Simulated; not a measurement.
`CS[SiH](O)S` and `CB[SiH](O)S` differ in one atom or group.

PBE0-D4/def2-TZVP geometries, multiplicity 1. Each molecule was computed in one conformer, which needn't be the lowest. `CB[SiH](O)S` holds a close contact that its SMILES doesn't draw: S···B 2.13 Å.

```json
{"property": "HOMO–LUMO gap (B3LYP/def2-TZVPP) / eV", "`CS[SiH](O)S`": "6.82"}
{"property": "LUMO energy (ωB97M-V/def2-TZVPP) / eV", "`CS[SiH](O)S`": "1.87"}
{"property": "HOMO–LUMO gap (PBE0/def2-TZVPP) / eV", "`CS[SiH](O)S`": "7.32"}
{"property": "LUMO energy (B3LYP/def2-TZVPP) / eV", "`CS[SiH](O)S`": "-0.14"}
{"property": "size of the dipole moment (PBE/def2-TZVPP) / D", "`CS[SiH](O)S`": "1.60"}
{"property": "HOMO–LUMO gap (ωB97M-V/def2-TZVPP) / eV", "`CS[SiH](O)S`": "11.28"}
```

**Question.** Give the same properties after the change, and the shifts. (Estimate.)

**Answer.** Computed: 
```json
{"property": "HOMO–LUMO gap (B3LYP/def2-TZVPP) / eV", "`CB[SiH](O)S`": "6.13", "shift": "-0.69"}
{"property": "LUMO energy (ωB97M-V/def2-TZVPP) / eV", "`CB[SiH](O)S`": "1.24", "shift": "-0.63"}
{"property": "HOMO–LUMO gap (PBE0/def2-TZVPP) / eV", "`CB[SiH](O)S`": "6.55", "shift": "-0.77"}
{"property": "LUMO energy (B3LYP/def2-TZVPP) / eV", "`CB[SiH](O)S`": "-0.64", "shift": "-0.50"}
{"property": "size of the dipole moment (PBE/def2-TZVPP) / D", "`CB[SiH](O)S`": "0.45", "shift": "-1.15"}
{"property": "HOMO–LUMO gap (ωB97M-V/def2-TZVPP) / eV", "`CB[SiH](O)S`": "10.26", "shift": "-1.02"}
```

With PBE0 the HOMO rises by 0.27 eV and the LUMO falls by 0.51 eV, so the gap narrows by about 0.78 eV. PBE moves the HOMO by 0.15 eV and ωB97M-V by 0.40 eV. Dipoles are sizes alone; their direction can turn.

B3LYP here is the variant with VWN-RPA as its local correlation; programs differ in this.

Positive LUMOs are unbound, so they and the gaps depend on the basis.

Wall times of runs on species here (11 to 12 atoms): PBE0-D4/def2-TZVPP single point (2 runs), 4 to 4.1 s each; wB97M-V/def2-TZVPP single point (2 runs), 14 to 15 s each; PBE0-D4/def2-TZVP relaxation (2 runs), 43 to 51 s each. They ran on 4 threads of Arm Neoverse V1. The hosts were shared with other jobs. The program was a development build.
